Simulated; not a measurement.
Final energies of [GaCl2]+ ([Cl][Ga+][Cl]) in kcal/mol relative to the state "singlet", each level at its own relaxed geometry (unnamed code in def2-TZVP; open shells unrestricted; singlets unrestricted at PBE, unrestricted at r2SCAN, unrestricted at B3LYP (VWN5), unrestricted at PBE0). An optimiser finds the nearest stationary point, so a lower structure may exist.

The multiplicity alone is fixed; the levels may sit in different spatial states of the open shells.

The structure taken as zero, at PBE0/def2-TZVP:

```xyz
3

Ga    -0.0001     0.0001    -0.0001
Cl     1.4471     0.3493    -1.3709
Cl    -1.4470    -0.3494     1.3710
```
Charge +1, spin multiplicity 1.

```csv
state,ends at PBE0 as,PBE,r2SCAN,B3LYP (VWN5),PBE0
singlet,"bonds of the start, linear (D∞h)",0.0,0.0,0.0,0.0
triplet,"bonds of the start, bent, 76° (C2v)",57.2,58.7,59.2,62.4
```
